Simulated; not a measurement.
Cn, configuration [Rn] 5f14 6d10 7s2 (a chosen configuration; the ground configuration is not known).

Calculated with a radial shooting solver on a logarithmic mesh with Libxc functionals: Dirac Kohn-Sham, LDA (Slater exchange, Perdew-Wang correlation), spin-unpolarised, spherical densities, finite nucleus; Fermi nuclear charge, rms radius 6.07 fm (estimated from 0.836 A^(1/3) + 0.57 fm).

Energy parts (eV):
part                       energy
total                 -1288001.70
kinetic                1836978.75
electron-nucleus      -3566466.68
Hartree                 459997.11
exchange-correlation    -18510.88

Orbitals (lengths in bohr, moments of r in powers of bohr):
| orbital | occ. | eigenvalue (eV) | <r^2> | small-component weight |
|---|---|---|---|---|
| 1s1/2 | 2 | -191199.3 | 0.0001412 | 2.06e-01 |
| 2s1/2 | 2 | -38836.58 | 0.002003 | 5.08e-02 |
| 2p1/2 | 2 | -37886.99 | 0.001286 | 5.15e-02 |
| 2p3/2 | 4 | -27058.44 | 0.002434 | 3.88e-02 |
| 3s1/2 | 2 | -10394.61 | 0.01325 | 1.78e-02 |
| 3p1/2 | 2 | -9917.510 | 0.01154 | 1.80e-02 |
| 3p3/2 | 4 | -7301.316 | 0.01751 | 1.42e-02 |
| 3d3/2 | 4 | -6538.135 | 0.01281 | 1.41e-02 |
| 3d5/2 | 6 | -6090.573 | 0.01432 | 1.33e-02 |
| 4s1/2 | 2 | -2959.964 | 0.05966 | 6.95e-03 |
| 4p1/2 | 2 | -2724.369 | 0.05773 | 6.89e-03 |
| 4p3/2 | 4 | -1979.462 | 0.08186 | 5.43e-03 |
| 4d3/2 | 4 | -1608.901 | 0.07766 | 5.20e-03 |
| 4d5/2 | 6 | -1488.524 | 0.08451 | 4.90e-03 |
| 4f5/2 | 6 | -1001.788 | 0.07236 | 4.55e-03 |
| 4f7/2 | 8 | -966.3861 | 0.07536 | 4.43e-03 |
| 5s1/2 | 2 | -762.7036 | 0.2305 | 2.64e-03 |
| 5p1/2 | 2 | -656.8995 | 0.2387 | 2.54e-03 |
| 5p3/2 | 4 | -442.9447 | 0.3356 | 1.94e-03 |
| 5d3/2 | 4 | -287.9585 | 0.3791 | 1.70e-03 |
| 5d5/2 | 6 | -257.6938 | 0.4136 | 1.58e-03 |
| 5f5/2 | 6 | -75.2672 | 0.5755 | 1.14e-03 |
| 5f7/2 | 8 | -68.9374 | 0.6043 | 1.10e-03 |
| 6s1/2 | 2 | -134.8966 | 0.9647 | 7.78e-04 |
| 6p1/2 | 2 | -96.8342 | 1.104 | 6.83e-04 |
| 6p3/2 | 4 | -52.7633 | 1.702 | 4.52e-04 |
| 6d3/2 | 4 | -10.4181 | 3.237 | 2.47e-04 |
| 6d5/2 | 6 | -7.2144 | 3.939 | 2.06e-04 |
| 7s1/2 | 2 | -9.5926 | 6.879 | 1.06e-04 |
| 7p1/2 | 0 | -2.9486 | 12.54 | 5.59e-05 |
| 7p3/2 | 0 | -0.6696 | 30.96 | 2.12e-05 |

The highest occupied level is 6d5/2 at -7.214 eV. The density falls to 0.001 e/bohr^3 at r = 4.31 bohr.

Time and hardware: the run behind this took 0.31 s of wall time on one thread (processor not recorded).
